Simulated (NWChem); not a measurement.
```csv
,SMILES,formula,geometry optimised at
A,O=CC[SiH3],C2H6OSi,PBE0/def2-SVP
B,[F][Ge]([F])([F])[F],GeF4,B3LYP/6-31G* (spherical d)
C,C1CO[SiH2]1,C2H6OSi,PBE0/def2-SVP
D,OB1C=C[C@H]1F,C3H4BFO,PBE0/def2-SVP
```

Q: Rank by dipole moment, lowest first, as NWChem gives it at PBE0/def2-SVP. Flexible species stand in one conformer each, which need not be the lowest.

A: B (0.00 D), D (0.89 D), C (1.84 D), A (2.59 D)
